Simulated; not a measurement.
A set of 12 reactions (ligand exchange), with CCSD(T)/CBS values in kJ/mol:

```tsv
reaction	ΔE
`B[CH](O)[GeH3]` + `S[SiH2]Cl` → `Cl[SiH2][S][GeH3]` + `BCO`	-52.4
`O/C([SiH3])=C/[SiH3]` + `O[SiH2]S` → `[SiH3]O[SiH2]S` + `C=C(O)[SiH3]`	-95.6
`BC([SiH3])OC` + `C=NCO` → `C=NCO[SiH3]` + `BCOC`	-93.8
`S=C[SiH2]Br` + `[NH2][AlH2]` → `[AlH2][NH][SiH2]Br` + `C=S`	-67.4
`[SiH3][CH2][GeH2][Cl]` + NH₃ → `[NH2][GeH2][CH2][SiH3]` + HCl	76.3
`CO[SiH2]F` + `O[SiH2]S` → `CO[SiH2]S[SiH2]O` + H–F	69.2
`CN([SiH2]O)[SiH2]F` + `O[Si](O)(O)S` → `O[SiH2]S[Si](O)(O)O` + `CN[SiH2]F`	-7.4
`[F][Ge]([Cl])([Cl])[Cl]` + HI → `[F][Ge]([Cl])([Cl])[I]` + HCl	-13.9
`[Cl][SnH]([Cl])[Cl]` + CH₃NH₂ → `C[NH][SnH]([Cl])[Cl]` + HCl	74.4
`BNC(C)F` + `CN[SiH3]` → `BN(C)[SiH3]` + `CC(N)F`	-9.6
`FB[Si](Cl)(Cl)Cl` + `O[SiH2][SiH3]` → `FBO[SiH2][SiH3]` + `Cl[SiH](Cl)Cl`	-181.0
`O[BH][SnH2][F]` + CH₃NH₂ → `CNBO` + `[F][SnH3]`	-112.6
```

Isolated molecules relaxed with PBE0-D4/def2-TZVP; ΔE leaves out vibrations. CCSD(T)/CBS is the MP2 limit (def2-TZVPP, def2-QZVPP) plus CCSD(T) − MP2 in def2-TZVPP, frozen cores. This one scheme is used for every species. Functionals use def2-TZVPP. B3LYP here is the variant with VWN-RPA as its local correlation; programs differ in this. Elements past krypton have def2 core potentials. For Br, Ge, I, Sn outer-core shells are correlated without core-valence functions, which leaves a few kJ/mol of doubt a bond. Scalar relativity is left out up to krypton. One conformer a species, not always the lowest. Close contacts that the SMILES don't draw, and that count in the energies: O···B 1.68 Å in `BCO`.

**Question.** Give the mean, mean absolute and largest difference (level minus CCSD(T)/CBS, kJ/mol) for: PBE-D4, ωB97X-V, ωB97M-V, B2PLYP, PBE0, B3LYP, HF/def2-TZVPP, MP2/def2-TZVPP, SCS-MP2/def2-TZVPP, CCSD/def2-TZVPP, CCSD(T)/def2-TZVPP, HF/CBS(def2), MP2/CBS(def2), CCSD/CBS(def2). (An estimate is asked.)

**Answer.** The calculation gave: 
| level | mean | mean absolute | largest |
| --- | --- | --- | --- |
| PBE-D4 | 5.5 | 9.7 | 24.1 |
| ωB97X-V | 0.6 | 3.6 | 7.2 |
| ωB97M-V | 0.9 | 3.2 | -6.7 |
| B2PLYP | 1.2 | 4.7 | 16.3 |
| PBE0 | 4.3 | 6.3 | 11.5 |
| B3LYP | 3.8 | 6.9 | 25.5 |
| HF/def2-TZVPP | -2.0 | 19.9 | -44.5 |
| MP2/def2-TZVPP | -2.3 | 2.8 | -6.1 |
| SCS-MP2/def2-TZVPP | -1.8 | 5.1 | -10.9 |
| CCSD/def2-TZVPP | -0.4 | 4.9 | 10.9 |
| CCSD(T)/def2-TZVPP | -0.1 | 2.6 | 7.5 |
| HF/CBS(def2) | -2.1 | 21.0 | 46.7 |
| MP2/CBS(def2) | -2.1 | 2.8 | -6.5 |
| CCSD/CBS(def2) | -0.2 | 3.0 | 7.5 |

The largest T1 diagnostic in the set is 0.016, for `C=S` (customary mark 0.02).

CCSD(T)/CBS is a level of theory with its own doubt, and the functionals carry their triple-zeta basis error, so these figures describe this set and don't rank the functionals.

Wall times of runs on species here (2 to 14 atoms): PBE-D4/def2-TZVPP single point (44 runs), 0.2 to 5.5 s each on 2 to 4 threads, plus one NVIDIA H100 GPU for 3 of the runs; B97M-V/def2-TZVPP single point (37 runs), 0.45 to 18 s each on 2 to 4 threads, plus one NVIDIA H100 GPU for one of the runs; MP2/def2-QZVPP single point (37 runs), 3.3 to 41 s each on 2 to 4 threads, plus one NVIDIA H100 GPU for 4 of the runs; PBE0-D4/def2-TZVP vibrational analysis (37 runs), 1.2 s to 3.8 min each on 2 to 4 threads, plus one NVIDIA H100 GPU for 2 of the runs. They ran on various AMD EPYC, Arm Neoverse and Intel Xeon processors (where recorded). Some hosts and some GPUs were shared, and the program was a development build.
